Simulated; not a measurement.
`BN([SiH3])CC` + H₂ → `BN(C)[SiH3]` + CH₄ at 500 K and 1 bar (hydrogenolysis of a C–C bond).

Isolated molecules relaxed with PBE0-D4/def2-TZVP; ΔE leaves out vibrations. CCSD(T)/CBS is the MP2 limit (def2-TZVPP, def2-QZVPP) plus CCSD(T) − MP2 in def2-TZVPP, frozen cores. This one scheme is used for every species. Each species was taken in one conformer, which may not be the lowest.

```json
{"species": "`BN([SiH3])CC`", "CCSD(T)/CBS energy (Eh)": "-450.74134", "H − E (kJ/mol)": "368.4", "S (J/(mol·K))": "431.3"}
{"species": "H₂", "CCSD(T)/CBS energy (Eh)": "-1.17544", "H − E (kJ/mol)": "41.0", "S (J/(mol·K))": "145.5"}
{"species": "`BN(C)[SiH3]`", "CCSD(T)/CBS energy (Eh)": "-411.47782", "H − E (kJ/mol)": "284.7", "S (J/(mol·K))": "385.1"}
{"species": "CH₄", "CCSD(T)/CBS energy (Eh)": "-40.46206", "H − E (kJ/mol)": "135.6", "S (J/(mol·K))": "206.8"}
```

H − E and S are ideal-gas, rigid-rotor, harmonic terms from PBE0-D4/def2-TZVP, for one conformer and one mirror image of each species. For small species the MP2-based limit differs from directly extrapolated CCSD(T) by up to some mEh (0.8 for H₂); such offsets cancel only in part. 1 Eh = 2625.50 kJ/mol, R = 8.31446 J/(mol·K).

By hand: ΔE, ΔH, ΔS and ΔG.

ΔE = (-411.47782) + (-40.46206) − (-450.74134) − (-1.17544) = -0.02310 Eh = -60.6 kJ/mol. Δ(H − E) = 284.7 + 135.6 − 368.4 − 41.0 = 10.9, so ΔH = -49.7 kJ/mol. ΔS = 385.1 + 206.8 − 431.3 − 145.5 = 15.1 J/(mol·K). ΔG = -49.7 − 500 × (15.1)/1000 = -57.2 kJ/mol.

By hand: the equilibrium constant, and the temperature at which ΔG would vanish if ΔH and ΔS stayed fixed.

log₁₀ K = −ΔG/(RT ln 10) = 6.0. ΔH and −TΔS have one sign here, so there is no such temperature.

ΔH outweighs TΔS. A doubt of 5 kJ/mol in ΔE shifts log₁₀ K by 0.5 here. Other conformers and mirror images would add mixing entropy, several J/(mol·K) or more a flexible species. Modes under 60 cm⁻¹, often nearly free rotors, make the harmonic entropy too high. These are equilibria of isolated gas molecules and say nothing of rates. Largest T1 diagnostic: 0.012 (customary marks: 0.02 for closed shells, 0.045 for open ones).

Wall times of runs on species here (2 to 15 atoms): CCSD(T)/def2-QZVPP single point (2 runs), 0.15 to 4.8 s each on 2 threads; PBE0-D4/def2-TZVPP single point (4 runs), 0.05 to 7 s each on 2 to 4 threads; PBE0-D4/def2-TZVP relaxation (4 runs), 0.15 to 71 s each on 2 to 4 threads; MP2/def2-QZVPP single point (2 runs), 41 to 62 s each on 2 to 4 threads; PBE0-D4/def2-TZVP vibrational analysis (4 runs), 0.15 s to 7.2 min each on 2 to 4 threads; CCSD(T)/def2-TZVPP single point (4 runs), 0.1 s to 24 min each on 2 to 4 threads. The processor was Arm Neoverse N1 (where recorded). Some hosts were shared, and the program was a development build.
